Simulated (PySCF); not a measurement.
Choosing a molecule for a target property.

Species are written as SMILES; each is one conformer at its optimised geometry, gas phase, non-relativistic unless stated. Electronic properties by PySCF.

Dipoles, sizes and rotational constants follow the conformer. The torsions of the flexible species, by atom-mapped SMILES:
- `[O:1]=[CH:2][CH2:3][C@@H:4]1[CH2:5][CH:6]=[CH:7][O:8]1`: O1–C2–C3–C4 -105°, C2–C3–C4–C5 55°
- `[CH3:1][P:2]([NH2:3])[c:4]1[cH:5][cH:6][cH:7][c:8]([F:9])[cH:10]1`: C1–P2–C4–C5 81°, H–N3–P2–C1 -177°, H–N3–P2–C1 65°
- `[CH3:1][O:2][P:3](=[O:4])([O:5][CH3:6])[O:7][SiH3:8]`: C1–O2–P3–O4 -40°, O2–P3–O5–C6 -159°, O2–P3–O7–Si8 66°
- `[CH2:1]=[CH:2][C@@H:3]1[CH2:4][C:5](=[CH2:6])[C@H:7]1[C:8]([F:9])([F:10])[F:11]`: C1–C2–C3–C4 -133°, C5–C7–C8–F9 -71°
- `[CH3:1][CH2:2]/[CH:3]=[CH:4]\[C:5]#[C:6][CH2:7][C:8]([F:9])([F:10])[F:11]`: C1–C2–C3–C4 -117°, C6–C7–C8–F9 -60°
- `[CH2:1]=[C:2]1[CH2:3][Si@:4]([OH:5])([CH2:6][CH3:7])[O:8]1`: C3–Si4–C6–C7 96°, H–O5–Si4–C3 55°

Problem. Wanted: smallest rotational constant between 0.8 GHz and 0.94 GHz (GFN2-xTB) and HOMO–LUMO gap above 7 eV (PBE0/pcSseg-1), at GFN2-xTB geometries. Which candidate meets both?
A. `C(=C)[C@@H]1CC(=C)[C@H]1C(F)(F)F`
B. `CP(N)c1cccc(F)c1`
C. `COP(=O)(OC)O[SiH3]`
D. `O=CC[C@@H]1CC=CO1`
E. `C=C1C[Si@](O)(CC)O1`
F. `CC/C=C\C#CCC(F)(F)F`

Solution. C. Computed values:
```
                         species  smallest rotational constant  HOMO–LUMO gap
             CC/C=C\C#CCC(F)(F)F                     0.454 GHz        6.13 eV
                CP(N)c1cccc(F)c1                     0.596 GHz        5.51 eV
C(=C)[C@@H]1CC(=C)[C@H]1C(F)(F)F                     0.670 GHz        7.40 eV
              COP(=O)(OC)O[SiH3]                     0.892 GHz        8.48 eV
             C=C1C[Si@](O)(CC)O1                     0.981 GHz        7.29 eV
               O=CC[C@@H]1CC=CO1                     1.599 GHz        5.77 eV
```

Problem. Wanted: dipole moment above 2.3 D (PBE0/pcSseg-1) and HOMO energy above -8 eV (PBE0/pcSseg-1), at GFN2-xTB geometries. Which candidate meets both?
A. `CC/C=C\C#CCC(F)(F)F`
B. `COP(=O)(OC)O[SiH3]`
C. `O=CC[C@@H]1CC=CO1`
D. `CP(N)c1cccc(F)c1`

Solution. D. Computed values:
```
            species  dipole moment  HOMO energy
 COP(=O)(OC)O[SiH3]         0.98 D     -8.41 eV
CC/C=C\C#CCC(F)(F)F         1.69 D     -6.87 eV
  O=CC[C@@H]1CC=CO1         2.04 D     -6.47 eV
   CP(N)c1cccc(F)c1         2.53 D     -6.16 eV
```

Timing: 6 timed runs behind this (PBE0/pcSseg-1 NMR shielding; inputs of 16 to 20 atoms) took 32 s to 2.3 min of wall time each (median 64 s), on one thread of various AMD EPYC, Arm Neoverse and Intel Xeon processors (where recorded). Some hosts were shared, so the times are rough.
